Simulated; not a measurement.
Values are calculated unless marked as measured or tabulated.
Species: Cu III. Configuration: [Ne] 3s1 3p6 3d9 4d1 (not the ground configuration). Code: a radial shooting solver on a logarithmic mesh with Libxc functionals. Model: non-relativistic Kohn-Sham, MS2 meta-GGA, spin-polarised, spherical densities, point nucleus; open shells are filled with parallel spins first; meta-GGA in the generalised Kohn-Sham scheme.

Normalised radial functions P(r) = r R(r), r in bohr:

| r | 3s up | 3d up | 4d up |
|---|---|---|---|
| 0.008189 | 0.2315 | 0.0001 | 0.0000 |
| 0.01083 | 0.2820 | 0.0003 | 0.0001 |
| 0.01434 | 0.3333 | 0.0007 | 0.0002 |
| 0.01912 | 0.3786 | 0.0016 | 0.0004 |
| 0.0253 | 0.4017 | 0.0035 | 0.0008 |
| 0.03347 | 0.3845 | 0.0076 | 0.0017 |
| 0.04429 | 0.3037 | 0.0160 | 0.0036 |
| 0.0586 | 0.1394 | 0.0326 | 0.0075 |
| 0.07816 | -0.1182 | 0.0656 | 0.0150 |
| 0.1034 | -0.4130 | 0.1236 | 0.0282 |
| 0.1368 | -0.6516 | 0.2201 | 0.0501 |
| 0.181 | -0.6874 | 0.3652 | 0.0828 |
| 0.2415 | -0.3862 | 0.5649 | 0.1272 |
| 0.3195 | 0.2179 | 0.7862 | 0.1746 |
| 0.4227 | 0.8923 | 0.9784 | 0.2110 |
| 0.5593 | 1.2982 | 1.0728 | 0.2166 |
| 0.746 | 1.2311 | 1.0199 | 0.1729 |
| 0.9871 | 0.8237 | 0.8361 | 0.0762 |
| 1.306 | 0.3869 | 0.5881 | -0.0705 |
| 1.728 | 0.1220 | 0.3452 | -0.2491 |
| 2.305 | 0.0222 | 0.1569 | -0.4300 |
| 3.05 | 0.0023 | 0.0543 | -0.5503 |
| 4.035 | 0.0001 | 0.0127 | -0.5309 |
| 5.339 | 0.0000 | 0.0017 | -0.3574 |
| 7.121 | 0.0000 | 0.0001 | -0.1539 |
| 9.421 | 0.0000 | 0.0000 | -0.0393 |
| 12.47 | 0.0000 | 0.0000 | -0.0050 |

3s up: eigenvalue -155.32 eV, 2 radial nodes at r = 0.0692, 0.292 bohr, <r> = 0.711 bohr, 90 % of the charge inside 1.06 bohr. 3d up: eigenvalue -43.609 eV, 0 radial nodes, <r> = 0.841 bohr, 90 % of the charge inside 1.42 bohr. 4d up: eigenvalue -10.552 eV, 1 radial node at r = 1.15 bohr, <r> = 3.83 bohr, 90 % of the charge inside 5.65 bohr.

The calculation behind this took 0.15 s of wall time on one thread (processor not recorded).
